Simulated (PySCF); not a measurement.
Species: thionyl aniline, C6H5NOS.
Atom-mapped SMILES: `[O:1]=[S:2]=[N:3][c:4]1[cH:5][cH:6][cH:7][cH:8][cH:9]1` (hydrogens: H10 on C5; H11 on C6; H12 on C7; H13 on C8; H14 on C9)

Computed with PySCF at PBE0/pcSseg-1 and B3LYP/def2-SVPD, non-relativistic, on one gas-phase PBE0-D3(BJ)/def2-SVP geometry that isn't relaxed in the solvent. The solvent is an IEF-PCM continuum (van der Waals radii × 1.2). Only the electrostatic response of the medium enters.

Gas phase at PBE0/pcSseg-1: HOMO -7.19 eV, LUMO -2.94 eV, dipole 2.35 D.

Problem. What does the continuum do to the energy, the frontier levels and the dipole at PBE0/pcSseg-1 in chloroform, methanol and dimethylsulfoxide?

Solution. 
| solvent | ε | E(solvent) − E(gas) (kJ/mol) | polarisation term (kJ/mol) | distortion of the solute (kJ/mol) | HOMO (eV) | LUMO (eV) | dipole (D) |
| --- | --- | --- | --- | --- | --- | --- | --- |
| chloroform | 4.711 | -15.05 | -16.34 | 1.29 | -7.17 | -2.94 | 2.91 |
| methanol | 32.61 | -20.71 | -23.14 | 2.43 | -7.18 | -2.95 | 3.10 |
| dimethylsulfoxide | 46.83 | -21.03 | -23.55 | 2.52 | -7.18 | -2.95 | 3.12 |

Polarisation term: ½ Σ q·V over the induced surface charges. Distortion: the rise of the solute's own energy as its density leaves the gas-phase optimum. From chloroform to dimethylsulfoxide the lowering changes by a factor 1.40, Onsager's factor (ε − 1)/(2ε + 1) by 1.36 and ε itself by 9.9.

Problem. Which radius a makes the point-dipole formula ΔE = −[(ε − 1)/(2ε + 1)]·μ²/a³ give the value in dimethylsulfoxide, with the gas-phase dipole?

Solution. μ = 0.924 au and |ΔE| = 0.00801 Eh give a = 1.97 Å; the farthest nucleus lies 3.66 Å from the centroid of the nuclei, so such a sphere wouldn't even hold the nuclei. The formula assumes a rigid point dipole at the centre of a sphere.

Problem. Which Mulliken charges (PBE0/pcSseg-1) respond most in chloroform (means over atoms taken as equivalent)?

Solution. 
```tsv
atoms	environment	gas (e)	solvent (e)	change
O1	oxygen bonded to S	-0.516	-0.546	-0.030
S2	sulfur bonded to N and O	+0.729	+0.755	+0.026
H12	aromatic hydrogen	+0.106	+0.119	+0.013
H11/H13	aromatic hydrogen	+0.104	+0.117	+0.013
N3	nitrogen bonded to C and S	-0.532	-0.544	-0.012
C5/C9	aromatic CH carbon	-0.027	-0.034	-0.007
C6/C8	aromatic CH carbon	-0.081	-0.088	-0.007
C4	aromatic carbon bearing nitrogen	+0.032	+0.036	+0.004
C7	aromatic CH carbon	-0.070	-0.073	-0.003
H10/H14	aromatic hydrogen	+0.130	+0.132	+0.002
```

Problem. Which Mayer bond orders change most in chloroform?

Solution. 
```json
{"bond": "O1–S2", "length (Å)": "1.482", "gas": "1.627", "solvent": "1.608", "change": "-0.019"}
{"bond": "S2–N3", "length (Å)": "1.534", "gas": "1.599", "solvent": "1.610", "change": "+0.011"}
{"bond": "N3–C4", "length (Å)": "1.385", "gas": "1.102", "solvent": "1.091", "change": "-0.011"}
{"bond": "C4–C5", "length (Å)": "1.408", "gas": "1.345", "solvent": "1.338", "change": "-0.007"}
{"bond": "C9–C4", "length (Å)": "1.411", "gas": "1.325", "solvent": "1.318", "change": "-0.007"}
{"bond": "C7–C8", "length (Å)": "1.396", "gas": "1.416", "solvent": "1.412", "change": "-0.004"}
{"bond": "C8–C9", "length (Å)": "1.390", "gas": "1.445", "solvent": "1.449", "change": "+0.004"}
{"bond": "C6–C7", "length (Å)": "1.396", "gas": "1.409", "solvent": "1.406", "change": "-0.003"}
```

Problem. How do the nuclear quadrupole coupling constants eQVzz/h respond in chloroform?

Solution. 
```csv
nucleus,Q (barn),gas (MHz),solvent (MHz),η gas,η solvent
17O at O1,-0.0256,7.88,7.70,0.60,0.66
33S at S2,-0.06781,24.39,24.48,0.49,0.51
14N at N3,0.02044,-4.33,-4.31,0.05,0.07
```

Gas phase at B3LYP/def2-SVPD: HOMO -7.05 eV, LUMO -3.17 eV, dipole 2.65 D.

Problem. What does the continuum do to the energy, the frontier levels and the dipole at B3LYP/def2-SVPD in chloroform and dimethylsulfoxide?

Solution. 
```json
{"solvent": "chloroform", "ε": "4.711", "E(solvent) − E(gas) (kJ/mol)": "-13.57", "polarisation term (kJ/mol)": "-15.13", "distortion of the solute (kJ/mol)": "1.56", "HOMO (eV)": "-6.99", "LUMO (eV)": "-3.16", "dipole (D)": "3.40"}
{"solvent": "dimethylsulfoxide", "ε": "46.83", "E(solvent) − E(gas) (kJ/mol)": "-18.99", "polarisation term (kJ/mol)": "-22.06", "distortion of the solute (kJ/mol)": "3.07", "HOMO (eV)": "-6.99", "LUMO (eV)": "-3.17", "dipole (D)": "3.70"}
```

Problem. How does the static polarisability (B3LYP/def2-SVPD, frozen core, with the continuum's full static response) change?

Solution. 
```csv
medium,isotropic (au),principal values (au),⟨r²⟩ of the electrons (bohr²)
gas,110.4,"57.0, 102.1, 172.0",1488.1
chloroform,146.2,"70.6, 133.7, 234.1",1487.2
dimethylsulfoxide,163.9,"79.7, 149.9, 262.3",1486.9
```

The isotropic value in dimethylsulfoxide is 1.49 times the gas-phase one; no cavity-field correction is applied. ⟨r²⟩ is taken about the centre of nuclear charge.

The values belong to the conformer `[O:1]=[S:2]=[N:3][c:4]1[cH:5][cH:6][cH:7][cH:8][cH:9]1`: S2–N3–C4–C5 179°.

Wall-clock times with 14 atoms in the input: PBE0/pcSseg-1 NMR shielding (4 runs), 22 to 30 s each; TDDFT B3LYP/def2-SVPD (3 runs), 48 s to 4.2 min each. They ran on one thread (processor not recorded). The times give a sense of scale, and aren't a controlled comparison.
